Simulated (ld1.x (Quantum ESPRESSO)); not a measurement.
**U (Z = 92): one change to a TM potential, before and after**

- Element: uranium (U)
- Generator: ld1.x (Quantum ESPRESSO) 7.5
- Type: norm-conserving Troullier–Martins (Kleinman–Bylander form)
- Functional: PBEsol
- Relativity: scalar-relativistic
- Frozen core: [Xe] 4f14 5d10 6s2
- Valence charge: 12
- Reference configuration: 5f3 6p6 6d1 7s2 7p0
- Partial waves: 6p (bound): rc 1.75 bohr; 6d (bound): rc 2.35 bohr; 5f (bound): rc 1.95 bohr; 7s (bound): rc 3.35 bohr
- Local potential: the s channel
- Core correction: Bessel-smoothed model core, default radius (core density twice the valence density)

All-electron outer shells of the reference configuration (PBEsol, scalar-relativistic, ld1.x):

| shell | level (eV) | outermost node (bohr) | outermost maximum (bohr) |
| --- | --- | --- | --- |
| 5d | -98.94 | 0.43 | 0.80 |
| 6s | -47.92 | 0.78 | 1.35 |
| 6p | -23.26 | 0.89 | 1.61 |
| 7s | -4.27 | 1.75 | 3.46 |
| 5f | -3.36 | 0.44 | 1.07 |
| 6d | -2.35 | 1.07 | 2.41 |
| 7p | -1.13 | 2.22 | 4.91 |

Change: wave 7s (bound): rc 3.35 bohr becomes 7s (bound): rc 4.22 bohr.

Cutoffs: the cutoffs (Ry, on a coarse ladder) from which the occupation-weighted sum of valence levels, in a spherical-Bessel basis at the reference potential, stays within 10 and 1 mRy of its value at 400 Ry; they do not see the model core or the augmentation charge, which bear on the density cutoff. Errors are all-electron minus pseudo energies relative to the spin-unpolarised reference configuration.

Q: How do hardness, ghosts and transferability respond?

A: The potential gets neither clearly harder nor softer (80 Ry and 90 Ry → 80 Ry and 90 Ry); of the 7 tests that both files solve, the error grows in 2 and shrinks in 1 by more than 15 % and 0.3 meV (median size 228.8 → 208.9 meV); neither file shows a bound ghost.

```csv
quantity,base,changed
"cutoff, loose",80 Ry,80 Ry
"cutoff, tight",90 Ry,90 Ry
bound ghosts,none,none
"error for 5f3 6p6 6d1 7s1 7p0, meV [ΔE 6.75 eV]",-7.6,-6.4
"error for 5f3 6p6 6d1 7s0 7p0, meV [ΔE 18.78 eV]",-39,-47
"error for 5f3 6p6 6d0 7s0 7p0, meV [ΔE 36.89 eV]",-58,-104
"error for 5f4 6p6 6d0 7s1 7p0, meV [ΔE 6.13 eV]",-382,-364
"error for 5f3 6p6 6d1 7s0 7p1, meV [ΔE 10.79 eV]",-499,-489
"error for 5f2 6p6 6d2 7s2 7p0, meV [ΔE 2.16 eV]",-229,-209
"error for 5f3 6p6 6d1 7s1 7p1, meV [ΔE 3.23 eV]",-282,-268
```

Two timed runs behind this took 2 s of wall time each, on one thread (processor not recorded).
